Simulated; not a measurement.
**Energy profile**

The step: C₃H₉Ga ([CH3][Ga]([CH3])[CH3]) → C₂H₅Ga ([CH2][Ga][CH3]) + CH₄; bonds formed: C2–H4; bonds broken: Ga1–C2, C3–H4 (atoms numbered as in the saddle structure below).

```xyz
13
angstrom
Ga -0.4705 0.2848 -0.5074
C 1.4088 -0.6349 0.4008
C -0.9014 -1.4416 -1.0636
H 0.2285 -1.2912 0.0001
C -0.8307 1.9354 0.4717
H 1.8193 -1.6426 0.5282
H 2.1271 -0.0956 -0.2233
H 1.3719 -0.1755 1.3910
H -0.1531 -1.9084 -1.7063
H -1.9086 -1.7895 -1.2903
H 0.0090 2.6252 0.3725
H -1.7313 2.4223 0.0944
H -0.9691 1.7114 1.5321
```

Electronic energies by CCSD(T) at an estimated basis limit (MP2 extrapolated from triple and quadruple zeta, plus CCSD(T) − MP2 in triple zeta), on PBE0-D4/def2-TZVP structures; C₃H₉Ga, closed shell; no counterpoise correction. Basis: def2-TZVPP and def2-QZVPP; cores frozen in the correlated methods. Filled d shells of the heavier atoms are correlated. The def2 sets are not built for correlating such inner shells, so the correlated values are less sure here. Extrapolation: Hartree–Fock as exp(−7.88 √X), correlation as X^−2.97.

Give the profile in eV, counted from the start structure. (Judge from chemistry; the value comes from the calculation.)

Computed:
| point | eV |
| --- | --- |
| start structure | 0.000 |
| saddle | 3.476 |
| end structure | 2.087 |
| separated: C₂H₅Ga (linked as [CH2][Ga][CH3]; Ga1, C3, C5, H9, H10, H11, H12, H13; singlet) + CH₄ (C2, H4, H6, H7, H8; singlet) | 2.208 |

No T1 diagnostic of these runs exceeds 0.015. The restricted Hartree–Fock reference is unstable towards an unrestricted one at one or more of these structures.

For scale, one of the runs: CCSD(T)/def2-TZVPP, 267 basis functions, launched by `dft run in.yaml --threads 8 --pin off --events-out ev --progress --plain --max-ram 19148MiB`. The run took 89 s on 8 CPU threads of an Intel Xeon Platinum 8488C (shared host), with 6.9 GiB of host memory at its peak.
